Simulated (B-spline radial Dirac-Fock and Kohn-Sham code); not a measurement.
**Cm⁶⁺: non-radiative channels of the N2 vacancy**

System: the Cm⁶⁺ ion, [Rn] 5f4, inside a Watson sphere of charge -6 and radius 3 Å (a model of the Madelung potential; inside it an electron's potential energy is raised by 28.8 eV).

The run's input, task.json:

```json
{"items": [{
  "Z": 96,
  "q": 6,
  "cfg": [[1, 0, 2], [2, 0, 2], [2, 1, 6], [3, 0, 2], [3, 1, 6], [3, 2, 10], [4, 0, 2], [4, 1, 6], [4, 2, 10], [4, 3, 14], [5, 0, 2], [5, 1, 6], [5, 2, 10], [5, 3, 4], [6, 0, 2], [6, 1, 6]],
  "A": 247,
  "rrms": 5.8153,
  "watson": [-6, 3.0],
  "do": ["binding", "quiet", "decay"],
  "holes": ["K", "L1", "L2", "L3", "M1", "M2", "M3", "M4", "M5", "N1", "N2", "N3", "N4", "N5", "N6", "N7"]
}]}
```

Launch: `python xray_run.py task.json out`

Level of theory: independent-particle rates on relativistic LDA orbitals of the hole state (multipoles up to L = 3, Coulomb Auger matrix elements, transition energies from Dirac-Fock); a radial B-spline solver. Kinetic energies are configuration averages from the vacuum level; the two-hole energies are estimated from single-hole states.

| transition | kinetic energy (eV) | width (meV) | share (%) |
| --- | --- | --- | --- |
| N2-N5N6 | 39.61 | 832 | 8.9 |
| N2-N5N7 | 56.25 | 231 | 2.5 |
| N2-N3O4 | 78.66 | 262 | 2.8 |
| N2-N3O5 | 90.60 | 381 | 4.1 |
| N2-N4O1 | 99.79 | 747 | 8.0 |
| N2-N5O1 | 153.5 | 115 | 1.2 |
| N2-N4O2 | 176.4 | 614 | 6.6 |
| N2-N5O2 | 229.6 | 501 | 5.4 |
| N2-N4O3 | 251.6 | 709 | 7.6 |
| N2-N5O3 | 305.4 | 96.6 | 1.0 |
| N2-N4O4 | 368.5 | 385 | 4.1 |
| N2-N4O5 | 379.6 | 548 | 5.9 |
| N2-N6N7 | 434.5 | 204 | 2.2 |
| N2-N4P1 | 456.9 | 165 | 1.8 |
| N2-N4P2 | 485.0 | 118 | 1.3 |
| N2-N4P3 | 501.9 | 139 | 1.5 |
| N2-N6O1 | 535.9 | 112 | 1.2 |
| N2-N6O2 | 612.4 | 420 | 4.5 |
| N2-N7O2 | 626.1 | 639 | 6.9 |
| N2-N6O4 | 804.3 | 132 | 1.4 |
| N2-N6O5 | 815.8 | 126 | 1.4 |
| N2-N7O4 | 818.0 | 289 | 3.1 |
| N2-N7P2 | 935.0 | 81.3 | 0.9 |
| N2-O2O5 | 993.5 | 112 | 1.2 |

Coster-Kronig rates are the weakest part of this model and often come out 1.5 to 2.5 times too large. The listed channels hold 85 % of the non-radiative rate. Summed by principal shells, of 9.31 eV in all: NNO 70.4 %, NNN 14.2 %, NNP 9.5 %, NOO 4.9 %, NOP 1.0 %.

Values without a named source are computed, but for edge energies of neutral atoms, which are taken from tables.
